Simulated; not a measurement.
Program: an electronic-structure code.

Input:

```yaml
crystal:
  periodic: [false, false, false]
  atoms:
    - { symbol: Si, position_ang: [0.282096, 0.032936, 0.159707] }
    - { symbol: F, position_ang: [0.575395, 0.568895, 1.647456] }
    - { symbol: H, position_ang: [1.571507, -0.054494, -0.558615] }
    - { symbol: H, position_ang: [-0.663706, 0.9787, -0.480122] }
    - { symbol: O, position_ang: [-0.374805, -1.461033, 0.220759] }
    - { symbol: Si, position_ang: [-1.643322, -2.48816, 0.501554] }
    - { symbol: H, position_ang: [-1.655239, -2.904503, 1.926748] }
    - { symbol: H, position_ang: [-2.934859, -1.824498, 0.17745] }
    - { symbol: H, position_ang: [-1.476766, -3.683141, -0.361837] }
basis:
  gaussian: { orbitals: "6-31G*" }
hamiltonian:
  xc: b3lyp
neb:
  order_check: false
  images: 5
  f_tol: 0.05
  max_iterations: 8
  max_displacement: 0.02
  optimiser: fire
  final_atoms:
    - { symbol: Si, position_ang: [0.282096, 0.032936, 0.159707] }
    - { symbol: F, position_ang: [0.575395, 0.568895, 1.647456] }
    - { symbol: H, position_ang: [1.571507, -0.054494, -0.558615] }
    - { symbol: H, position_ang: [-0.663706, 0.9787, -0.480122] }
    - { symbol: O, position_ang: [-0.374805, -1.461033, 0.220759] }
    - { symbol: Si, position_ang: [-1.643322, -2.48816, 0.501554] }
    - { symbol: H, position_ang: [-1.655239, -2.904503, 1.926748] }
    - { symbol: H, position_ang: [-2.934859, -1.824498, 0.17745] }
    - { symbol: H, position_ang: [-1.476766, -3.683141, -0.361837] }
  initial_path: idpp
```

Launched with:

```bash
$ dft run input.yaml --threads 1 --pin off --max-ram 2048MiB --backend cpu --events-out ev --progress --plain --runs-dir out
```

Task: What happens when this is run?

Result: The program refused the input.

```
Error: invalid value for `neb.final_atoms`: is identical to crystal.atoms — the two endpoints must differ for a path to exist
```

Time and hardware: the B3LYP/6-31G* path search behind this (9 atoms in its input) lasted 0.02 s of wall time on one thread of Arm Neoverse V2. The host was shared with other jobs. The program was a development build.
